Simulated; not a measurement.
Trial structure: H6S2Si2 (intended: SMILES [SiH3]SS[SiH3]), torsions set: Si1-S2-S3-Si4 = 180 deg, H5-Si1-S2-S3 = 180 deg, S2-S3-Si4-H8 = 60 deg.

```xyz
10

Si     1.8036     0.3099     1.6143
S      0.3542     0.9871     0.1799
S     -0.3551    -0.9883    -0.1795
Si    -1.8045    -0.3111    -1.6139
H      2.5548     1.4621     2.1346
H      2.7332    -0.6253     0.9640
H      1.1241    -0.3730     2.7250
H     -1.1175     0.3667    -2.7235
H     -2.7298     0.6296    -0.9654
H     -2.5629    -1.4577    -2.1355
```
Charge 0, spin multiplicity 1.

Level of theory: PBE0/def2-TZVP, restricted as run.

After 7 energy evaluations the energy has fallen by 1.40 kcal/mol and the intended bonds are there. The end point (C2h): first-order saddle, 51i cm⁻¹. The set torsions now read -180, -180, 61°. The lowest imaginary mode moves mainly H8, H7, H6, H9, S3. The symmetry of the start probably held the run here.
Displaced along the imaginary mode, the structure relaxes by a further 3.72 kcal/mol and now the bonds are those of the previous point (now against before: another conformation, Si–S–S–Si torsions 98° against 180°). The end point (C2): minimum. The set torsions now read 98, 180, 61°.

Final geometry:
```xyz
10

Si     1.4106     0.3034     1.4870
S      1.2900     0.7524    -0.6059
S      0.3651    -1.0175    -1.1952
Si    -1.6425    -0.2662    -1.2346
H      2.0665     1.4838     2.1078
H      2.2266    -0.9157     1.7024
H      0.0526     0.1070     2.0507
H     -1.7555     0.8401    -2.2154
H     -2.0401     0.2118     0.1122
H     -2.4873    -1.4164    -1.6495
```

Bonds are judged by distance (1.2 times the sum of covalent radii, 1.32 for bridging hydrogen, 1.5 where pieces are held stiffly; atoms across a flat four-ring of two O, N, S or halogen bridges, and doubly bridged s-block atoms, are not joined).
